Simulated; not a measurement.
Species: V IV. Configuration: [Ar] 3d(3/2: 2, 5/2: 0).

Method: Dirac Kohn-Sham, relativistic LDA (MacDonald-Vosko exchange, VWN5 correlation), spin-unpolarised, spherical densities, finite nucleus; Fermi nuclear charge, rms radius 3.6002 fm; computed with a radial shooting solver on a logarithmic mesh with Libxc functionals.

Energy parts (eV):
part                      energy
total                 -25701.609
kinetic                25929.977
electron-nucleus      -60574.164
Hartree                10073.519
exchange-correlation   -1130.940

Orbitals (lengths in bohr, moments of r in powers of bohr; <r^-3> diverges for s and p1/2; r(max) is where P^2 peaks):
orbital  occ.  eigenvalue (eV)   r(max)  <r^-3>      <r>
1s1/2       2        -5372.238  0.04364       -  0.06666
2s1/2       2        -634.9435   0.2565       -   0.3092
2p1/2       2        -541.9390   0.2067       -   0.2727
2p3/2       4        -534.8842   0.2089   303.4   0.2755
3s1/2       2        -103.3026   0.8170       -   0.9396
3p1/2       2         -77.8057   0.8338       -   0.9896
3p3/2       4         -76.9330   0.8403   37.76   0.9974
3d3/2       2         -37.2764   0.8465   3.290    1.174
3d5/2       0         -37.1909   0.8485   3.251    1.176

The highest occupied level is 3d3/2 at -37.276 eV. For comparison, the ionisation energy in NIST's Atomic Spectra Database is 46.709 eV (measured). In exact Kohn-Sham theory the highest level is minus the ionisation energy, but local and semilocal functionals leave it too shallow, through self-interaction and a potential that decays too fast; potentials with the right tail come closer.

Beside tabulated values, note that spin-unpolarised runs miss the spin-polarisation part of the exchange energy of open shells.

The run behind this needed 0.1 s of wall time on one thread (processor not recorded).
